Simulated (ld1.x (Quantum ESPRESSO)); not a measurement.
LDA (PZ) TM dataset for Np, scalar-relativistic all-electron reference.

ld1.x (Quantum ESPRESSO) 7.5 input, shortened:

```
&input
   title='Np', zed=93., rel=1, dft='PZ', iswitch=3,
   config='[Rn] 5f4 6d1 7s2 7p0'
 /
 &inputp
   pseudotype=2, tm=.true., lloc=-1, rcloc=3.80,
   nlcc=.true., rcore=1.85
 /
4
6S  1  0   2.00   0.00  1.95  1.95  0.0
6P  2  1   6.00   0.00  2.50  2.50  0.0
6D  3  2   1.00   0.00  4.20  4.20  0.0
5F  4  3   4.00   0.00  1.85  1.85  0.0
 &test
   configts(1)='5f4 6s2 6p6 6d1 7s2 7p0'
 /
```

Occupied shells without a wave of their own: 7s. They enter only through the test configuration that unscreens the potential, and ld1.x also counts them in the model core charge.

All-electron outer shells of the reference configuration (LDA (PZ), scalar-relativistic, ld1.x):

```json
{"shell": "5p", "level (eV)": "-217.31", "outermost node (bohr)": "0.40", "outermost maximum (bohr)": "0.69"}
{"shell": "5d", "level (eV)": "-104.67", "outermost node (bohr)": "0.42", "outermost maximum (bohr)": "0.78"}
{"shell": "6s", "level (eV)": "-50.18", "outermost node (bohr)": "0.76", "outermost maximum (bohr)": "1.31"}
{"shell": "6p", "level (eV)": "-24.13", "outermost node (bohr)": "0.87", "outermost maximum (bohr)": "1.58"}
{"shell": "7s", "level (eV)": "-4.48", "outermost node (bohr)": "1.71", "outermost maximum (bohr)": "3.38"}
{"shell": "5f", "level (eV)": "-4.41", "outermost node (bohr)": "0.43", "outermost maximum (bohr)": "1.02"}
{"shell": "6d", "level (eV)": "-2.42", "outermost node (bohr)": "1.05", "outermost maximum (bohr)": "2.38"}
{"shell": "7p", "level (eV)": "-1.21", "outermost node (bohr)": "2.17", "outermost maximum (bohr)": "4.92"}
```

(1) Estimate the cutoffs (Ry, on a coarse ladder) from which the occupation-weighted sum of valence levels, in a spherical-Bessel basis at the reference potential, stays within 10 and 1 mRy of its value at 400 Ry.

(2) What does a ghost test show?

(3) Which valence shell sets the plane-wave cutoff?

(4) Tests: 5f4 6s2 6p6 6d1 7s1 7p0; 5f4 6s2 6p6 6d1 7s0 7p0; 5f4 6s2 6p6 6d0 7s0 7p0; 5f3 6s2 6p6 6d1 7s2 7p0; 5f4 6s2 6p6 6d0 7s2 7p0; 5f4 6s1 6p6 6d1 7s2 7p0; 5f4 6s2 6p6 6d1 7s1 7p1. Which has the largest error in its energy relative to the reference configuration, and how large is it?

Answers

(1) 90 Ry and 100 Ry.

(2) No extra level below or beside the all-electron valence levels (s, p, d, f tested).

(3) 5f: its level needs 90 Ry to come within 1 mRy, against 50 Ry for 6s.

(4) 5f4 6s2 6p6 6d0 7s0 7p0, with +1969 meV (all-electron minus pseudo) on +38.18 eV.

ld1.x takes every shell without a wave as core, so the model core holds the 7s electrons as well and exchange and correlation see them twice. This cancels in the reference configuration, but the file is broken for other ones, and its errors say nothing about a proper core correction.

Run time: the run behind this took 3.2 s of wall time on one thread (processor not recorded).
